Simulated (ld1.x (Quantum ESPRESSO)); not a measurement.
Logarithmic derivatives: rubidium, TM semilocal

```json
{
 "Element": "Rb (Z = 37)",
 "Generator": "ld1.x (Quantum ESPRESSO) 7.5",
 "Type": "norm-conserving Troullier–Martins (semilocal form)",
 "Functional": "LDA (PZ)",
 "Relativity": "scalar-relativistic",
 "Frozen core": "[Ar] 3d10",
 "Valence charge": "9",
 "Reference configuration": "4s2 4p6 5s1 5p0",
 "Partial waves": "4s (bound): rc 2.50 bohr; 4d channel at 0.45 Ry: rc 2.55 bohr; 4p (bound): rc 2.00 bohr",
 "Local potential": "the p channel",
 "Core correction": "a·sin(br)/r model core inside 1.75 bohr"
}
```

Occupied shells without a wave of their own: 5s. They enter only through the test configuration that unscreens the potential, and ld1.x also counts them in the model core charge.

The phase is arctan(r·u′/u) with u = r·R(r), unwrapped; energies in Ry, scanned from -4 to 5 Ry. A pole is an energy at which the radial function vanishes at the test radius. The pseudo phase is shifted by a multiple of π to meet the all-electron one at the reference energy, and phase errors are pseudo minus all-electron; the curves can meet again beyond the range given. Levels narrower than the energy grid can be missing from the lists of poles.

Question: For each channel, where are the poles, and over which energies does the pseudopotential scatter like the atom?

Answer:

| channel | radius (bohr) | reference energy (Ry) | poles, all-electron | poles, pseudo | unbroken range about the reference energy with phases within 0.05 rad | phase error 1 Ry above the reference energy (rad) |
| --- | --- | --- | --- | --- | --- | --- |
| s | 2.74 | -2.35 | -2.18, 4.04 | -2.18, 2.33 | below -0.8 | -0.020 |
| p | 2.74 | -1.18 | -0.81 | -0.81, 4.76 | below 1.2 | -0.003 |
| d | 2.74 | 0.45 | 1.38 | 1.39 | below 3.4 | +0.002 |

The potential misses its own reference levels by up to 0.5 eV. ld1.x takes every shell without a wave as core, so the model core holds the 5s electrons as well and exchange and correlation see them twice. This cancels in the reference configuration, but the file is broken for other ones, and its errors say nothing about a proper core correction.

Phases in the s channel:

| E (Ry) | all-electron | pseudo |
| --- | --- | --- |
| -4.00 | 1.347 | 1.344 |
| -3.76 | 1.332 | 1.329 |
| -3.52 | 1.313 | 1.310 |
| -3.28 | 1.286 | 1.281 |
| -3.04 | 1.240 | 1.234 |
| -2.80 | 1.138 | 1.128 |
| -2.56 | 0.613 | 0.587 |
| -2.32 | -1.376 | -1.376 |
| -2.08 | -1.633 | -1.637 |
| -1.84 | -1.713 | -1.722 |
| -1.60 | -1.759 | -1.773 |
| -1.36 | -1.796 | -1.815 |
| -1.12 | -1.831 | -1.859 |
| -0.88 | -1.867 | -1.910 |
| -0.64 | -1.910 | -1.976 |
| -0.40 | -1.963 | -2.072 |
| -0.16 | -2.034 | -2.228 |
| 0.08 | -2.135 | -2.518 |
| 0.32 | -2.289 | -3.070 |
| 0.56 | -2.544 | -3.743 |
| 0.80 | -2.964 | -4.156 |
| 1.04 | -3.494 | -4.368 |
| 1.28 | -3.916 | -4.489 |
| 1.52 | -4.172 | -4.567 |
| 1.76 | -4.327 | -4.623 |
| 2.00 | -4.427 | -4.666 |
| 2.24 | -4.496 | -4.701 |
| 2.48 | -4.547 | -4.731 |
| 2.72 | -4.587 | -4.759 |
| 2.96 | -4.618 | -4.786 |
| 3.20 | -4.644 | -4.813 |
| 3.44 | -4.667 | -4.842 |
| 3.68 | -4.686 | -4.875 |
| 3.92 | -4.704 | -4.915 |
| 4.16 | -4.721 | -4.966 |
| 4.40 | -4.736 | -5.037 |
| 4.64 | -4.751 | -5.146 |
| 4.88 | -4.766 | -5.336 |

Timing: the run behind this took 1.2 s of wall time on one thread (processor not recorded).
